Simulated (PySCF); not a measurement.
Compound: C2CuNOS (singlet state).
SMILES: `[O+]#[C-]->[Cu][N]=C=S`

The calculation used TDDFT wB97X-D/def2-SVPD, vertical, gas phase, core orbitals frozen in the response in PySCF. Isolated species at its PBE0-D3(BJ)/def2-SVP geometry, gas phase.

Computed states:

```json
{"state": "S1", "E (eV)": "3.63", "f": "0.0000"}
{"state": "S2", "E (eV)": "3.67", "f": "0.0000"}
{"state": "S3", "E (eV)": "3.67", "f": "0.0000"}
{"state": "S4", "E (eV)": "4.28", "f": "0.452"}
{"state": "S5", "E (eV)": "4.64", "f": "0.026"}
{"state": "S6", "E (eV)": "4.64", "f": "0.026"}
{"state": "S7", "E (eV)": "5.22", "f": "0.0000"}
{"state": "S8", "E (eV)": "5.22", "f": "0.0000"}
{"state": "S9", "E (eV)": "5.28", "f": "0.0000"}
{"state": "S10", "E (eV)": "5.42", "f": "0.0046"}
{"state": "S11", "E (eV)": "5.42", "f": "0.0046"}
{"state": "S12", "E (eV)": "5.46", "f": "0.0000"}
{"state": "S13", "E (eV)": "5.46", "f": "0.0000"}
{"state": "S14", "E (eV)": "5.75", "f": "0.0000"}
```

Each state is given a Gaussian of 0.25 eV full width at half maximum, with ε(max) = 2.175×10⁸ f / Δν̃ (Δν̃ the width in cm⁻¹). The width is an assumption, not a result. The curve ends short of the highest state used, and states not computed would add to its high-energy end.

Question: What does the envelope look like, and where are its maxima?

Answer: 
E (eV), ε (L mol⁻¹ cm⁻¹) and a bar:
```
     3.25          0 
     3.29          0 
     3.32          0 
     3.36          0 
     3.39          0 
     3.43          0 
     3.46          0 
     3.49          0 
     3.53          0 
     3.56          0 
     3.60          0 
     3.63          0 
     3.67          0 
     3.70          0 
     3.74          0 
     3.77          0 
     3.81          3 
     3.84          9 
     3.87         27 
     3.91        109 
     3.94        282 
     3.98        880 #
     4.01       1883 #
     4.05       4585 ###
     4.08       8143 #####
     4.12      15468 ##########
     4.15      22803 ##############
     4.19      33789 #####################
     4.22      41344 ##########################
     4.26      47792 ##############################
     4.29      48552 ##############################
     4.32      45563 ############################
     4.36      37063 #######################
     4.39      29073 ##################
     4.43      18983 ############
     4.46      13120 ########
     4.50       8230 #####
     4.53       6495 ####
     4.57       5826 ####
     4.60       5861 ####
     4.64       5834 ####
     4.67       5476 ###
     4.70       4796 ###
     4.74       3569 ##
     4.77       2609 ##
     4.81       1519 #
     4.84        922 #
     4.88        419 
     4.91        211 
     4.95         75 
     4.98         31 
     5.02          9 
     5.05          5 
     5.08          7 
     5.12         19 
     5.15         39
```

Maxima: 290 nm (4.28 eV), ε about 49000, made up of S4 (100%); 268 nm (4.62 eV), ε about 5900, made up of S5 (47%) and S6 (47%) (hardly more than a shoulder) (ε in L mol⁻¹ cm⁻¹; maxima over ε = 5, shares over 10%). At its high-energy end, 5.15 eV, the curve is still rising (ε about 39, from S10 and S11).

Question: What would ε be at 4.28 eV, the highest of these maxima, with half the width (0.125 eV)?

Answer: About 97400 L mol⁻¹ cm⁻¹ against 48700, a factor of about 2.00; a lone state at its own centre would give exactly 2.

Question: Coming from long wavelengths, where does ε first pass 100 L mol⁻¹ cm⁻¹?

Answer: At about 317 nm (3.91 eV), 0.28 eV above S1.

Question: Does any computed singlet lie in the visible range?

Answer: No computed singlet lies in the visible range (380 to 750 nm); the lowest, at 342 nm, stands 0.36 eV above its violet end (3.26 eV).

Time and hardware: the TDDFT wB97X-D/def2-SVPD run behind this (6 atoms in its input) needed 55 s (wall time) on one thread of AMD EPYC, with a peak memory of 0.69 GiB. The host was shared with other jobs, which can slow a run.
